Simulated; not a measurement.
Basis sets compared for nido-B6H10 (Et for H, site b on B) (C2H14B6). Total charge 0; singlet. Geometry r2SCAN-D4/def2-SVP. The program on 4 threads of Arm Neoverse V2 on a shared host; times are rough, and most runs start from earlier orbitals.

Cartesian coordinates in Å:
```
B -1.5753 1.8694 0.8598
B 0.0784 1.3821 1.1380
B -1.0568 -0.2187 -0.9023
B 0.4670 -0.0154 0.0570
B -1.1141 0.1237 0.8243
B -2.2348 0.9385 -0.3342
C 1.6141 -1.0987 0.2753
C 1.9725 -1.9132 -0.9709
H -2.0754 2.5060 1.7471
H 0.7671 1.6476 2.0841
H -1.2698 -1.2010 -1.5569
H 1.2848 -1.7794 1.0797
H 2.5174 -0.6010 0.6698
H 2.7561 -2.6570 -0.7589
H 1.0988 -2.4599 -1.3606
H 2.3438 -1.2680 -1.7848
H -1.4520 -0.6850 1.6454
H -3.3744 0.6738 -0.6059
H -0.4215 2.4479 0.4844
H 0.9540 1.2256 0.1066
H 0.2119 0.1513 -1.2423
H -1.4918 0.9313 -1.4545
```

Another isomer (singlet) lies 0.04 eV lower at PBE0-D4/def2-TZVP; other spin states weren't run for this one.

Binding counts from free atoms (B doublet, C triplet, H doublet) in the same basis, without a counterpoise term.

```
           level  functions  energy (Eh)  HOMO (eV)  LUMO (eV)  binding per atom (eV)  wall time
 PBE-D4/def2-SVP        182    -233.2110      -6.16      -1.86                   4.01      2.1 s
PBE0-D4/def2-SVP        182    -233.2837      -7.24      -0.98                   3.99        3 s
```

Q: Estimate the rows for PBE-D4/def2-TZVP (with forces), PBE0-D4/def2-TZVP.

A: 
```tsv
level	functions	energy (Eh)	HOMO (eV)	LUMO (eV)	binding per atom (eV)	wall time
PBE-D4/def2-TZVP (with forces)	332	-233.4562	-6.24	-1.94	3.97	5.5 s
PBE0-D4/def2-TZVP	332	-233.5204	-7.27	-1.04	3.94	7.5 s
```
